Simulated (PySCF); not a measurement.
Zr(C5H4OH)Cl3: computed shieldings and shifts

Zr(C5H4OH)Cl3, C5H5Cl3OZr, point group C1.

Geometry:
```csv
atom,x (Å),y (Å),z (Å)
Zr1,-0.024,0.261,-1.387
C2,0.392,-0.918,0.835
O3,0.926,-2.142,0.895
C4,1.159,0.273,0.803
C5,0.254,1.371,0.784
C6,-1.061,0.858,0.764
C7,-0.982,-0.559,0.763
H8,0.396,-2.751,0.361
H9,2.246,0.321,0.816
H10,0.533,2.425,0.778
H11,-1.979,1.442,0.731
H12,-1.821,-1.254,0.736
Cl13,1.864,1.300,-2.331
Cl14,-1.892,1.296,-2.377
Cl15,-0.044,-1.998,-2.128
```

GIAO calculations in PySCF 2.14 on the PBE0-D3(BJ)/def2-SVP structure: isolated species, scalar relativity only through the core potential, equivalent atoms averaged; basis pcSseg-1 (def2-TZVP on Zr).

Q: Give the isotropic shieldings (ppm) with KT2, PBE0.

A: 
```json
{"atoms": "Cl13/Cl14/Cl15", "environment": "chlorine bonded to Zr", "KT2": "452", "PBE0": "489"}
{"atoms": "O3", "environment": "oxygen bonded to C, H", "KT2": "217.2", "PBE0": "227.5"}
{"atoms": "C2", "environment": "carbon bonded to 2 C, O, Zr", "KT2": "36.1", "PBE0": "28.5"}
{"atoms": "C5/C6", "environment": "carbon bonded to 2 C, Zr, H", "KT2": "75.7", "PBE0": "68.2"}
{"atoms": "C4/C7", "environment": "carbon bonded to 2 C, Zr, H", "KT2": "82.9", "PBE0": "75.9"}
{"atoms": "H10/H11", "environment": "hydrogen on a carbon bonded to 2 C, Zr", "KT2": "24.96", "PBE0": "24.86"}
{"atoms": "H9/H12", "environment": "hydrogen on a carbon bonded to 2 C, Zr", "KT2": "25.46", "PBE0": "25.35"}
{"atoms": "H8", "environment": "hydrogen on an oxygen bonded to C", "KT2": "26.76", "PBE0": "26.73"}
{"atoms": "HOMO–LUMO gap (eV)", "environment": "–", "KT2": "3.43", "PBE0": "5.38"}
```

Q: And the chemical shifts, against references computed in the same way?

A: 
```tsv
atoms	nucleus, reference	KT2	PBE0
Cl13/Cl14/Cl15	³⁵Cl, HCl	490	454
O3	¹⁷O, H2O	113.5	107.1
C2	¹³C, TMS	147.1	155.9
C5/C6	¹³C, TMS	107.5	116.3
C4/C7	¹³C, TMS	100.3	108.5
H10/H11	¹H, TMS	6.22	6.40
H9/H12	¹H, TMS	5.72	5.91
H8	¹H, TMS	4.42	4.53
```

Q: Which part of the shielding of Cl13/Cl14/Cl15 depends on the functional?

A: Diamagnetic: KT2 1152, PBE0 1149 ppm; paramagnetic: KT2 -699, PBE0 -661 ppm. The diamagnetic part, set mainly by inner electrons, hardly moves; the paramagnetic part goes with low-lying magnetically allowed excitations and carries the spread.

Zr is described by an effective core potential, so it has no shielding of its own here; spin–orbit effects on the atoms bonded to it, which can be large, are absent, and the values of these neighbours are rough. The averaged Cl atoms aren't alike in the static structure (σ from 427 to 480 ppm); the average presumes fast exchange among these sites. Experimental scales use liquid or dissolved standards, which lie at an offset from isolated H2O (liquid H2O: subtract about 36 ppm).

Wall times with 15 atoms in the input: PBE0/pcSseg-1 Zr:def2-TZVP NMR shielding, 3.2 min; KT2/pcSseg-1 Zr:def2-TZVP NMR shielding, 4.1 min. They ran on one thread of Intel Xeon at 2.5 GHz. This isn't a like-for-like benchmark. The hosts were shared with other jobs.
